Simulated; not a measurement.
Removal energies from the livermorium ion Lv34+, [Xe] 4f14 5d10 5f(5/2: 4, 7/2: 0), by Delta-SCF beside the eigenvalue of the level emptied. All-electron calculation, Dirac Kohn-Sham, relativistic LDA (MacDonald-Vosko exchange, VWN5 correlation), spin-unpolarised, spherical densities, finite nucleus; Fermi nuclear charge, rms radius of each element as measured or else 0.836 A^(1/3) + 0.57 fm. Program: a radial shooting solver on a logarithmic mesh with Libxc functionals. Sub-shells are occupied by j as written (lower j first in brackets).

5f5/2: final configuration [Xe] 4f14 5d10 5f(5/2: 3, 7/2: 0); Delta-SCF (eV) 1034.0; -eigenvalue (eV) 1013.2
5d5/2: final configuration [Xe] 4f14 5d(3/2: 4, 5/2: 5) 5f(5/2: 4, 7/2: 0); Delta-SCF (eV) 1250.5; -eigenvalue (eV) 1229.1
5d3/2: final configuration [Xe] 4f14 5d(3/2: 3, 5/2: 6) 5f(5/2: 4, 7/2: 0); Delta-SCF (eV) 1295.9; -eigenvalue (eV) 1273.8
5p3/2: final configuration [Kr] 4d10 4f14 5s2 5p(1/2: 2, 3/2: 3) 5d10 5f(5/2: 4, 7/2: 0); Delta-SCF (eV) 1471.1; -eigenvalue (eV) 1448.5

Time and hardware: 5 timed runs behind this needed 0.21 to 0.22 s of wall time each (median 0.21 s), on one thread (processor not recorded).
